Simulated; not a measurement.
Reaction (ligand exchange at the Si–S bond): `C[SiH2][S][Ti]([Cl])([Cl])[Cl]` + `OB[SiH3]` → `C[SiH2]OB[SiH3]` + `[SH][Ti]([Cl])([Cl])[Cl]`

Isolated molecules relaxed with PBE0-D4/def2-TZVP; ΔE leaves out vibrations. CCSD(T)/CBS adds triple-zeta CCSD(T) − MP2 to the extrapolated MP2 energy (def2 sets, frozen cores). DFT in def2-TZVPP. For Ti outer-core shells are correlated without core-valence functions, which leaves a few kJ/mol of doubt a bond. Scalar relativity is left out up to krypton. Each species was taken in one conformer, which may not be the lowest.

`C[SiH2][S][Ti]([Cl])([Cl])[Cl]`:

Cartesian coordinates in Å:
```
C 0.289 -1.381 -1.003
Si 0.802 0.395 -1.210
S -0.586 1.799 -0.314
Ti -0.926 0.943 1.714
Cl -2.338 -0.712 1.593
Cl 0.979 0.207 2.469
Cl -1.727 2.549 2.931
H 0.359 -1.704 0.037
H 0.954 -2.011 -1.602
H -0.735 -1.534 -1.346
H 0.792 0.785 -2.643
H 2.139 0.662 -0.626
```

`OB[SiH3]`:

Z-matrix (Å, degrees):
```
Si
B 1 2.027
H 1 1.492 2 109.6
H 1 1.488 2 113.7 3 -121.5
H 1 1.492 2 109.6 3 117.0
O 2 1.350 1 119.4 3 121.3
H 2 1.206 1 121.4 3 -58.6
H 6 0.962 2 113.7 1 -180.0
```

`C[SiH2]OB[SiH3]`:

Cartesian coordinates in Å:
```
C 1.025 1.094 -1.973
Si -0.707 0.975 -1.313
O -0.792 0.084 0.093
B 0.110 -0.570 0.846
Si -0.463 -1.552 2.529
H 1.433 0.109 -2.209
H 1.694 1.579 -1.259
H 1.022 1.688 -2.891
H -1.605 0.304 -2.285
H -1.248 2.318 -0.986
H 1.273 -0.567 0.510
H -1.923 -1.465 2.808
H -0.091 -2.993 2.424
H 0.272 -1.004 3.707
```

`[SH][Ti]([Cl])([Cl])[Cl]`:

```xyz
6

S     0.092   -1.523   -1.034
Ti    0.116    0.199    0.419
Cl    1.157   -0.570    2.151
Cl    1.149    1.884   -0.482
Cl   -1.927    0.780    0.873
H    -0.587   -0.771   -1.926
```

CCSD(T)/CBS gives -3.8 kJ/mol.

Question: Another level gave -8.6 kJ/mol. Which?
A. r2SCANh/def2-TZVPP
B. CAM-B3LYP/def2-TZVPP
C. BHLYP-D4/def2-TZVPP
D. revPBE-D4/def2-TZVPP

Answer: A. r2SCANh -8.6, BHLYP-D4 -13.3, CAM-B3LYP -25.5, revPBE-D4 6.7 kJ/mol.

Largest T1 diagnostic among the species: 0.026, so the coupled-cluster value is less sure than usual.

The D4 term adds +13.1 kJ/mol with B3LYP and +7.5 kJ/mol with PBE0; it sums over pairs of atoms, weighted by their polarisabilities, and B3LYP, whose exchange is more repulsive, gets the larger term. In def2-TZVPP, CCSD(T) changes the Hartree–Fock value by +30.1 kJ/mol (the triples alone add +7.2 kJ/mol) and MP2 changes it by +39.4 kJ/mol.

B3LYP here is the variant with VWN-RPA as its local correlation; programs differ in this.

CCSD(T)/CBS has its own doubt, a few kJ/mol and more with outer-core shells, so smaller differences from it don't rank the levels.

Wall-clock times of runs on species here (6 to 14 atoms): revPBE-D4/def2-TZVPP single point (4 runs), 1.4 to 5.5 s each on 2 to 4 threads, plus one NVIDIA H100 GPU for one of the runs; BHLYP-D4/def2-TZVPP single point (4 runs), 2.1 to 11 s each on 2 to 4 threads, plus one NVIDIA H100 GPU for one of the runs; PBE0-D4/def2-TZVP relaxation (4 runs), 19 to 52 s each on 2 to 4 threads, plus one NVIDIA H100 GPU for one of the runs; PBE0-D4/def2-TZVP vibrational analysis (4 runs), 57 s to 3.7 min each on 2 to 4 threads, plus one NVIDIA H100 GPU for one of the runs. They ran on Arm Neoverse V1 or Arm Neoverse V2 (where recorded). Some hosts and some GPUs were shared with other jobs. The program was a development build.
